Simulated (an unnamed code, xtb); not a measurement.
One start, two levels: Ge(Et)4, reference geometry (rough xTB geometry).

```xyz
29

C     -2.5481     1.2045     0.4328
C     -1.9021     0.1634    -0.4706
Ge     0.0814    -0.0756    -0.1875
C      0.6446     0.7666     1.5491
C      2.0872     0.4532     1.9174
C      1.1677     0.7471    -1.6798
C      0.3404     1.4130    -2.7695
C      0.4824    -2.0440    -0.1279
C     -0.2131    -2.7593     1.0210
H     -2.3797     0.9646     1.4798
H     -2.1344     2.1922     0.2396
H     -3.6229     1.2448     0.2614
H     -2.3815    -0.8020    -0.3085
H     -2.0776     0.4313    -1.5117
H     -0.0180     0.4284     2.3455
H      0.5149     1.8467     1.4664
H      2.2205    -0.6153     2.0727
H      2.7629     0.7647     1.1233
H      2.3755     0.9688     2.8328
H      1.8455     1.4820    -1.2450
H      1.7870    -0.0342    -2.1217
H     -0.2680     2.2138    -2.3543
H      0.9864     1.8385    -3.5367
H     -0.3209     0.6919    -3.2452
H      0.1804    -2.4905    -1.0762
H      1.5614    -2.1778    -0.0456
H      0.0806    -2.3262     1.9749
H     -1.2939    -2.6718     0.9294
H      0.0414    -3.8187     1.0339
```
Charge 0, spin multiplicity 1.

With GFN2-xTB as run in xtb the first stationary point (minimum) lies 1.68 kcal/mol below the start; the intended bonds are there, in a shape that is tetrahedral; point group S4.

Problem. What does PBE0/def2-SVP, restricted as run in the unnamed code give from the same start?

Solution. The same connectivity: the first stationary point (minimum) lies 5.50 kcal/mol below the start; the intended bonds are there, in a shape that is tetrahedral; point group S4.
Distances (Å): C1–C2 1.525, C1–H10 1.102, C1–H11 1.102, C1–H12 1.103, C2–Ge3 1.972, C2–H13 1.103, C2–H14 1.104, Ge3–C4 1.972, Ge3–C6 1.972, Ge3–C8 1.972, C4–C5 1.525, C4–H15 1.104, C4–H16 1.103, C5–H17 1.102 (the first ones only); angles (°): C2–C1–H10 111.8, C2–C1–H11 111.8, C2–C1–H12 112.0, H10–C1–H11 107.0, H10–C1–H12 107.0, H11–C1–H12 107.0, C1–C2–Ge3 114.6, C1–C2–H13 110.3, C1–C2–H14 110.4, Ge3–C2–H13 107.7, Ge3–C2–H14 107.7, H13–C2–H14 105.7, C2–Ge3–C4 109.3, C2–Ge3–C6 109.7 (the first ones only).  Bonds are judged by distance (1.2 times the sum of covalent radii, 1.32 for bridging hydrogen, 1.5 where pieces are held stiffly; atoms across a flat four-ring of two O, N, S or halogen bridges, and doubly bridged s-block atoms, are not joined).
